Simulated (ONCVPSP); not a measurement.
## Varying the ONCV potential for thorium (Th)

Base potential:

ONCVPSP 4.0.1 input, shortened (lines: element, Z, core and valence counts, functional; n l f; lmax; l rc ep ncon nbas qcut; lloc lpopt rc5 dvloc0; l nproj debl; icmod fcfact rcfact), PBE, scalar-relativistic:

```
  Th 90.00   13    4        4      upf
    1    0    2.00
    2    0    2.00
    2    1    6.00
    3    0    2.00
    3    1    6.00
    3    2   10.00
    4    0    2.00
    4    1    6.00
    4    2   10.00
    4    3   14.00
    5    0    2.00
    5    1    6.00
    5    2   10.00
    6    0    2.00
    6    1    6.00
    6    2    2.00
    7    0    2.00
    3
    0    2.45    0.00    4    7    4.00
    1    2.75    0.00    3    8    4.60
    2    4.00    0.00    4    9    4.50
    3    3.30    0.07    4    7    3.30
    4    5    1.65    0.00
    0    3    3.00
    1    2    0.80
    2    3    3.00
    3    1    2.90
    3    2.75    1.50
```

In the p channel the program set the typed energies aside and used -0.857, 0.250 Ha. In the f channel the program set the typed energies aside and used -0.140 Ha.

All-electron outer shells of the reference configuration (PBE, scalar-relativistic, ld1.x):

```csv
shell,level (eV),outermost node (bohr),outermost maximum (bohr)
6s,-45.89,0.81,1.42
6p,-23.33,0.93,1.67
7s,-4.41,1.82,3.53
6d,-3.08,1.13,2.43
```

Cutoffs, loose and tight: the cutoffs (Ha) at which the residual kinetic energy of the hardest occupied pseudo-wave falls to 1 and 0.1 mHa per electron. They do not see the model core or the augmentation charge, which bear on the density cutoff. Test errors are all-electron minus pseudo excitation energies from the reference, over the configurations 6s2 6p6 6d2 7s1; 6s2 6p6 6d2 7s0; 6s2 6p6 6d1 7s0; 6s2 6p6 6d2 7s1 7p1. A dash means not determined; rows that change the core or the reference have their own tests.

For the base: The cutoffs count occupied waves only; projector 1 of the f channel, the hardest unoccupied one, needs 19 Ha at the loose tolerance.

| change | outcome | cutoff, loose | cutoff, tight | bound ghosts | GHOST(+) flags above zero | largest test error (meV) |
| --- | --- | --- | --- | --- | --- | --- |
| base | generated, projector energies reset by the program | 7.0 Ha | 16 Ha | none | s, p, d | -19 |
| p: qcut 2.8 | generated, projector energies reset by the program | 7.0 Ha | 16 Ha | none | s, p, d | -21 |
| p: qcut 3.4 | generated, projector energies reset by the program | 7.0 Ha | 16 Ha | none | s, p, d | -18 |
| p: qcut 3.8 | generated, projector energies reset by the program | 7.0 Ha | 16 Ha | none | s, p, d | -18 |
| p: qcut 4.4 | generated, projector energies reset by the program | 7.0 Ha | 16 Ha | none | s, p, d | -18 |
| p: qcut 5 | generated, projector energies reset by the program | 7.0 Ha | 16 Ha | none | s, p, d | -19 |
| p: qcut 6.4 | generated, projector energies reset by the program | 11 Ha | 16 Ha | none | s, p, d | -22 |
| p: qcut 7 | generated, projector energies reset by the program | 13 Ha | 16 Ha | none | s, p, d | -24 |

(1) What comes out with this change to the base: p: qcut 5.2?

(2) What comes out with this change to the base: p: qcut 5.9?

## Answers

(1) outcome: generated, projector energies reset by the program; cutoff, loose: 7.1 Ha; cutoff, tight: 16 Ha; bound ghosts: none; GHOST(+) flags above zero: s, p, d; largest test error (meV): -19.

(2) outcome: generated, projector energies reset by the program; cutoff, loose: 9.3 Ha; cutoff, tight: 16 Ha; bound ghosts: none; GHOST(+) flags above zero: s, p, d; largest test error (meV): -20.

Reading the sweep of the qcut of the p channel (base included, trends over the rows without a ghost): The loose cutoff rises from 7.0 Ha at 2.8 to 13 Ha at 7 1/bohr. The waves are optimised to have the least kinetic energy above qcut, so the cutoff follows it (qcut²/2 in Ha). The median size of the test errors (rows with all tests solved) rises from 12.2 meV at 2.8 to 13.2 meV at 7 1/bohr, with one reversal.

Run times: 10 timed runs behind this needed 5.5 to 6.7 s of wall time each (median 6.4 s), on one thread (processor not recorded).
